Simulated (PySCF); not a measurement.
# One change at a time: excitation energies

Computed with TDDFT CAM-B3LYP/def2-SVPD, vertical, gas phase, core orbitals frozen in the response (PySCF). Geometries: PBE0-D3(BJ)/def2-SVP; one conformer of each isolated species. Triplets are in the Tamm–Dancoff approximation. Relativistic effects are left out although some hold elements past zinc.

Parent: Cu(PH3)Cl, `[PH3]->[Cu][Cl]`, with lowest singlet excitation energy 5.29 eV, mean static polarisability 64.0 au, lowest triplet energy 5.05 eV, HOMO energy -8.49 eV, LUMO energy -0.05 eV. Its spectrum: 234 nm (f 0.000); 232 nm (f 0.000 summed over 2 states); 227 nm (f 0.051 summed over 2 states); 218 nm (f 0.069 summed over 2 states); 217 nm (f 0.107).

Shifts from the parent:

```json
{"change": "anion: Cl to SeMe", "SMILES": "C[Se][Cu]<-[PH3]", "Δ S1 (eV)": "-1.82", "Δ α (au)": "+35.2", "Δ T1 (eV)": "-1.69", "Δ HOMO (eV)": "+2.12", "Δ LUMO (eV)": "-0.06"}
{"change": "anion: Cl to NCS", "SMILES": "[PH3]->[Cu][N]=C=S", "Δ S1 (eV)": "-1.02", "Δ α (au)": "+33.6", "Δ T1 (eV)": "-0.99", "Δ HOMO (eV)": "+1.35", "Δ LUMO (eV)": "-0.37"}
{"change": "anion: Cl to OMe", "SMILES": "C[O][Cu]<-[PH3]", "Δ S1 (eV)": "-1.05", "Δ α (au)": "+5.0", "Δ T1 (eV)": "-0.94", "Δ HOMO (eV)": "+1.38", "Δ LUMO (eV)": "+0.20"}
{"change": "anion: Cl to SMe", "SMILES": "C[S][Cu]<-[PH3]", "Δ S1 (eV)": "-1.62", "Δ α (au)": "+25.8", "Δ T1 (eV)": "-1.46", "Δ HOMO (eV)": "+1.92", "Δ LUMO (eV)": "-0.02"}
{"change": "anion: Cl to N(SiH3)2", "SMILES": "[SiH3][N]([SiH3])[Cu]<-[PH3]", "Δ S1 (eV)": "-0.68", "Δ α (au)": "+49.1", "Δ T1 (eV)": "-0.65", "Δ HOMO (eV)": "+1.05", "Δ LUMO (eV)": "+0.06"}
```

Question: Predict the same shifts for this change: anion: Cl to Ph (`[PH3]->[Cu][c]1ccccc1`).

Answer: Δ lowest singlet excitation energy -0.85 eV, Δ mean static polarisability +59.7 au, Δ lowest triplet energy -1.11 eV, Δ HOMO energy +1.18 eV, Δ LUMO energy +0.13 eV. Spectrum: 4.44 eV (f 0.057 summed over 2 states); 4.91 eV (f 0.000); 4.97 eV (f 0.103); 5.13 eV (f 0.164); 5.18 eV (f 0.000). S1 falls most with anion: Cl to SeMe (-1.82 eV); all changes lower it. S1 is simply the lowest singlet of each species and needn't be the same kind of state throughout. Over these 6 changes the shifts of S1 and of the HOMO–LUMO gap correlate with r = 0.92.

Cost: 7 timed runs behind this (TDDFT CAM-B3LYP/def2-SVPD; inputs of 6 to 16 atoms) needed 11 s to 2.1 min of wall time each (median 68 s), on one thread of Arm Neoverse V1 or Arm Neoverse V2 (where recorded). Some hosts were shared, so the times are rough.
